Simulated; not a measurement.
Results of a calculation; reference values are marked as such.
Kr+, configuration [Ar] 3d10 4s2 4p4 4d1 (not the ground configuration).

Level of theory: scalar-relativistic Kohn-Sham, HCTH/407, spin-polarised, spherical densities, finite nucleus; open shells are filled with parallel spins first; Fermi nuclear charge, rms radius 4.1884 fm (a radial shooting solver on a logarithmic mesh with Libxc functionals).

Energy parts (eV):
total: -75947.100
kinetic: 77673.715
electron-nucleus: -182639.926
Hartree: 31684.979
exchange-correlation: -2665.868

Orbitals (lengths in bohr, moments of r in powers of bohr; <r^-3> diverges for s and p1/2):
orbital  occ.  eigenvalue (eV)  <r^-3>
1s up       1        -14169.55       -
1s down     1        -14169.37       -
2s up       1        -1883.822       -
2s down     1        -1883.670       -
2p up       3        -1669.232    1496
2p down     3        -1669.014    1496
3s up       1        -281.8208       -
3s down     1        -281.6302       -
3p up       3        -213.2183   222.9
3p down     3        -212.9925   222.8
3d up       5         -99.4194   27.18
3d down     5         -99.0966   27.26
4s up       1         -38.6483       -
4s down     1         -35.7092       -
4p up       3         -23.7770   21.82
4p down     1         -20.9457   21.12
4d up       1          -5.6762  0.9678

The highest occupied level is 4d up at -5.676 eV. The spin density at the nucleus is -1.227 e/bohr^3 (1s -0.436, 2s 0.024, 3s 0.294, 4s -1.109). The density falls to 0.001 e/bohr^3 at r = 4.10 bohr. The electron density at the nucleus is 5.003e+04 e/bohr^3 (large components only). Summed over all electrons, <r^2> = 38.12 bohr^2, which gives a Langevin (diamagnetic) susceptibility term of -30.2 x 10^-6 cm^3/mol. Spin moment in Bohr magnetons: 3.

Empty levels of this run are not shown, since the potential may be unsettled where no density lies.

Time and hardware: the run behind this took 0.38 s of wall time on one thread of Arm Neoverse V2. The host was shared with other jobs, which can slow a run.
